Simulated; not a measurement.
Species: the mercury ion Hg2+. Configuration: [Kr] 4d10 4f14 5s2 5p5 5d10 6d1 (not the ground configuration). All-electron calculation, scalar-relativistic Kohn-Sham, RPBE, spin-polarised, spherical densities, finite nucleus; open shells are filled with parallel spins first (spin-orbit coupling, left out, can overturn this in heavy ions); Fermi nuclear charge, rms radius 5.4648 fm. Program: a radial shooting solver on a logarithmic mesh with Libxc functionals.

Normalised radial functions P(r) = r R(r), r in bohr:

| r | 4f up | 5p down |
|---|---|---|
| 0.003095 | 0.0000 | 0.0164 |
| 0.003632 | 0.0000 | 0.0213 |
| 0.004228 | 0.0000 | 0.0271 |
| 0.004961 | 0.0000 | 0.0349 |
| 0.005822 | 0.0000 | 0.0448 |
| 0.006832 | 0.0000 | 0.0572 |
| 0.008018 | 0.0001 | 0.0725 |
| 0.009409 | 0.0001 | 0.0913 |
| 0.01104 | 0.0002 | 0.1138 |
| 0.01296 | 0.0004 | 0.1402 |
| 0.01508 | 0.0007 | 0.1686 |
| 0.0177 | 0.0012 | 0.2013 |
| 0.02077 | 0.0021 | 0.2350 |
| 0.02438 | 0.0036 | 0.2669 |
| 0.02861 | 0.0063 | 0.2925 |
| 0.03357 | 0.0107 | 0.3059 |
| 0.0394 | 0.0182 | 0.2996 |
| 0.04623 | 0.0303 | 0.2661 |
| 0.05382 | 0.0483 | 0.2031 |
| 0.06316 | 0.0776 | 0.1017 |
| 0.07412 | 0.1217 | -0.0312 |
| 0.08698 | 0.1861 | -0.1807 |
| 0.1021 | 0.2765 | -0.3201 |
| 0.1198 | 0.3978 | -0.4133 |
| 0.1406 | 0.5518 | -0.4222 |
| 0.165 | 0.7355 | -0.3206 |
| 0.192 | 0.9277 | -0.1222 |
| 0.2254 | 1.1307 | 0.1563 |
| 0.2645 | 1.3091 | 0.4314 |
| 0.3103 | 1.4346 | 0.6081 |
| 0.3642 | 1.4825 | 0.6063 |
| 0.4274 | 1.4408 | 0.3961 |
| 0.5015 | 1.3144 | 0.0165 |
| 0.5886 | 1.1230 | -0.4356 |
| 0.6852 | 0.9077 | -0.8227 |
| 0.8041 | 0.6761 | -1.0892 |
| 0.9436 | 0.4656 | -1.1633 |
| 1.107 | 0.2939 | -1.0588 |
| 1.299 | 0.1685 | -0.8387 |
| 1.525 | 0.0869 | -0.5821 |
| 1.789 | 0.0397 | -0.3532 |
| 2.1 | 0.0158 | -0.1855 |
| 2.445 | 0.0057 | -0.0869 |
| 2.869 | 0.0016 | -0.0331 |
| 3.367 | 0.0004 | -0.0104 |
| 3.951 | 0.0001 | -0.0026 |
| 4.636 | 0.0000 | -0.0005 |
| 5.441 | 0.0000 | -0.0001 |
| 6.385 | 0.0000 | 0.0000 |
| 7.493 | 0.0000 | 0.0000 |
| 8.723 | 0.0000 | 0.0000 |
| 10.24 | 0.0000 | 0.0000 |
| 12.01 | 0.0000 | 0.0000 |
| 14.1 | 0.0000 | 0.0000 |

4f up: eigenvalue -126.36 eV, 0 radial nodes, <r> = 0.482 bohr, 90 % of the charge inside 0.770 bohr. 5p down: eigenvalue -94.879 eV, 3 radial nodes at r = 0.0716, 0.207, 0.505 bohr, <r> = 1.03 bohr, 90 % of the charge inside 1.49 bohr.

Cost: the calculation behind this took 0.36 s of wall time on one thread (processor not recorded).
